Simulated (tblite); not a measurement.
Compound: C5H8B2F2.
Structure used (GFN2-xTB), in Å, numbered top down from 1:
```
atom  x, y, z in Å
B1    -2.4895    0.4415    0.2311
C2    -0.9689    0.1347    0.2903
C3     0.1663    1.1417    0.6335
C4     0.9158   -0.1729    0.2952
B5     2.4624   -0.4048    0.2804
F6     3.0697   -1.3098    1.0240
F7     3.2849    0.2913   -0.4822
C8    -0.0611   -0.2758   -0.9047
C9    -0.1690   -0.8965    1.1228
H10   -2.8697    1.2825   -0.4862
H11   -3.2484   -0.1548    0.8894
H12    0.2173    1.4679    1.6703
H13    0.3109    1.9772   -0.0472
H14   -0.2227   -1.2741   -1.3062
H15    0.0660    0.4510   -1.7034
H16   -0.3322   -1.9468    0.8915
H17   -0.1388   -0.7402    2.1988
```

Calculated harmonic vibrations of the isolated species, GFN2-xTB (tblite), most abundant isotopes, no scaling. The method is semi-empirical: single wavenumbers can be off by several per cent or more. Modes of hydrogen on boron can be 10 to 20 % off. One conformer, not necessarily the lowest. The optimisation stopped once no atom felt more than 0.01 eV/Å.

Lowest wavenumbers of the output (negative numbers stand for imaginary wavenumbers):
```
mode    cm-1
  1     -73.3
  2      -9.5
  3      98.7
  4     105.7
  5     230.3
  6     244.2
  7     317.1
  8     401.8
  9     527.6
 10     560.0
```

Problem. Is this structure a minimum?

Solution. No. 1 mode is imaginary beyond 20i (73i cm⁻¹), and 1 more slightly so (9.5i).

Problem. Which atoms move in the imaginary modes?

Solution. 73i: H11 (B–H hydrogen) 61 %, H10 (B–H hydrogen) 23 %; 10i: F6 (boron-bound fluorine) 36 %, F7 (boron-bound fluorine) 27 %. These are shares of the mass-weighted motion.

Problem. What is the remedy?

Solution. Step along such a mode in both directions, optimise again with tighter thresholds and repeat the frequencies. The zero-point energy of this point (78.0 kcal/mol) counts the 43 real modes alone, and thermal corrections from it aren't those of a minimum.

Cost: the GFN2-xTB harmonic vibrations run behind this (17 atoms in its input) took 0.82 s of wall time on one thread of Arm Neoverse N1, with a peak memory of 0.18 GiB. The host was shared with other jobs.
